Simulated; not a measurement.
Species: Ts I. Configuration: [Rn] 5f14 6d10 7s2 7p4 7d1 (a chosen configuration; the ground configuration is not known). All-electron calculation, Dirac Kohn-Sham, PBE, spin-unpolarised, spherical densities, point nucleus; open shells fill j = l - 1/2 first. Program: a radial shooting solver on a logarithmic mesh with Libxc functionals.

Spin-orbit splittings of the eigenvalues, e(l+1/2) - e(l-1/2), with zeta = 2 splitting/(2l+1) and mean radii in bohr:

| shell | occ. | splitting (eV) | zeta (eV) | <r> j=l-1/2 | <r> j=l+1/2 |
|---|---|---|---|---|---|
| 2p | 6 | 14180 | 9455 | 0.02787 | 0.04239 |
| 3p | 6 | 3463 | 2309 | 0.09003 | 0.1159 |
| 3d | 10 | 547.1 | 218.8 | 0.09854 | 0.1053 |
| 4p | 6 | 1002 | 667.9 | 0.2056 | 0.2523 |
| 4d | 10 | 150.8 | 60.34 | 0.2431 | 0.2549 |
| 4f | 14 | 45.02 | 12.86 | 0.2338 | 0.2393 |
| 5p | 6 | 296.2 | 197.5 | 0.4183 | 0.5074 |
| 5d | 10 | 39.84 | 15.93 | 0.5310 | 0.5558 |
| 5f | 14 | 9.126 | 2.607 | 0.6204 | 0.6348 |
| 6p | 6 | 69.25 | 46.17 | 0.8656 | 1.082 |
| 6d | 10 | 6.218 | 2.487 | 1.310 | 1.396 |
| 7p | 4 | 8.324 | 5.549 | 2.169 | 3.000 |
| 7d | 1 | 0.07486 | 0.02994 | 7.942 | 8.617 |

Timing: the calculation behind this needed 0.31 s (wall time) on one thread (processor not recorded).
